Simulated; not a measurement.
Relaxation of a periodic cell of 17 atoms, Si$_{16}$F (host Si, host structure diamond, interstitial F), cell charge -1, to a largest force component of 0.03 eV/Å in at most 60 steps.

Level of theory: DFT PBEsol, scalar-relativistic, plane waves, PAW. Settings: PAW set soft_1, cutoff 420 eV, k mesh 2x2x2, gaussian smearing 0.05 eV, no spin polarisation.

```xyz
17
Lattice="0.0000 5.4300 5.4300 5.4300 0.0000 5.4300 5.4300 5.4300 0.0000" Properties=species:S:1:pos:R:3:forces:R:3
Si 0.000 0.000 0.000 -0.01 0.14 0.04
Si 1.357 1.357 1.357 -0.17 0.21 -0.20
Si 2.715 2.715 0.000 -0.23 0.01 -0.01
Si 4.072 4.072 1.357 -0.08 0.01 0.03
Si 2.715 0.000 2.715 -0.02 0.00 0.00
Si 4.072 1.357 4.072 0.19 0.17 0.16
Si 5.430 2.715 2.715 0.01 0.04 0.17
Si 6.787 4.072 4.072 -0.19 -0.22 0.22
Si 0.000 2.715 2.715 -0.01 -0.04 -0.15
Si 1.357 4.072 4.072 0.03 0.07 -0.07
Si 2.715 5.430 2.715 0.05 0.01 -0.01
Si 4.072 6.787 4.072 -0.07 -0.03 -0.01
Si 2.715 2.715 5.430 0.10 -0.01 0.01
Si 4.072 4.072 6.787 0.19 -0.16 -0.17
Si 5.430 5.430 5.430 0.01 -0.17 -0.04
Si 6.787 6.787 6.787 0.02 -0.07 0.07
F 5.348 8.127 5.447 0.20 0.04 -0.04
```

Where does it end, and by what steps?

It converged. Limits of this set-up: PAW files made for another functional, charged cell in a uniform background, uncorrected. After 3 steps the energy has fallen by 0.027 eV; F17 moved furthest, 0.08 Å.

```tsv
step	energy less start (eV)	largest force component (eV/Å)	accepted
0	0.0000	0.231	yes
1	-0.0233	0.089	yes
2	-0.0258	0.040	yes
3	-0.0269	0.003	yes
```

```xyz
17
Lattice="0.0000 5.4300 5.4300 5.4300 0.0000 5.4300 5.4300 5.4300 0.0000" Properties=species:S:1:pos:R:3
Si -0.005 0.008 0.000
Si 1.340 1.368 1.347
Si 2.700 2.714 0.001
Si 4.067 4.072 1.359
Si 2.709 -0.001 2.716
Si 4.079 1.368 4.085
Si 5.425 2.713 2.725
Si 6.770 4.059 4.085
Si -0.005 2.715 2.707
Si 1.356 4.074 4.071
Si 2.713 5.429 2.716
Si 4.067 6.786 4.073
Si 2.718 2.714 5.431
Si 4.079 4.060 6.777
Si 5.425 5.420 5.432
Si 6.785 6.784 6.791
F 5.423 8.144 5.431
```

Whether the end is a true minimum wasn't checked by a vibrational analysis.

Time of the run: 19 s on 1 thread of Intel(R) Xeon(R) Platinum 8488C (Sapphire Rapids), on a shared host, peak memory 0.59 GiB.
